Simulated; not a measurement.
Results of a calculation; reference values are marked as such.
Neutral hassium inside a hard spherical wall (all orbitals vanish at R), configuration held at [Rn] 5f14 6d6 7s2 and not refilled when levels cross. Level of theory: scalar-relativistic Kohn-Sham, r2SCAN, spin-polarised, spherical densities, finite nucleus; open shells are filled with parallel spins first (spin-orbit coupling, left out, can overturn this in heavy ions); meta-GGA in the generalised Kohn-Sham scheme; Fermi nuclear charge, rms radius 5.97 fm (estimated from 0.836 A^(1/3) + 0.57 fm) (a radial shooting solver on a logarithmic mesh with Libxc functionals). Eigenvalues in eV for spin up, with the zero of energy where the potential of the charges vanishes at infinity; a dash marks a level that is unbound or too diffuse for the functional's potential to be trusted. A positive occupied level is held by the wall or, in an anion where self-interaction has pushed it up, behind a barrier. The pressure on the wall is -dE/dV.

R (bohr),E (hartree),kinetic (hartree),e(6p),e(5f),e(7s),e(6d),"e(7p, empty)","e(7d, empty)",pressure (GPa)
free,-42530.6202,54628.518,-49.207,-43.724,-8.807,-6.409,-,-,0
15,-42530.6202,54628.518,-49.207,-43.724,-8.807,-6.409,-0.949,-,< 0.0001
8,-42530.6183,54628.538,-49.097,-43.613,-8.723,-6.311,-0.501,5.616,0.0928
7,-42530.6128,54628.589,-48.884,-43.395,-8.554,-6.124,0.009,7.714,0.487
5,-42530.4963,54629.370,-46.671,-41.046,-6.506,-4.149,4.370,18.835,16.9
4,-42530.0719,54631.597,-42.502,-36.406,-1.419,-0.078,13.519,36.025,124
3.5,-42529.4121,54634.686,-38.416,-31.675,5.042,4.432,24.322,53.513,376
2.5,-42523.2492,54661.281,-18.157,-8.261,50.519,31.043,91.757,145.47,5650
1.5,-42441.7031,54965.796,130.40,111.49,413.50,230.32,536.00,656.25,282000

Timing: 9 timed runs behind this took 0.28 to 0.36 s of wall time each (median 0.31 s), on one thread (processor not recorded).
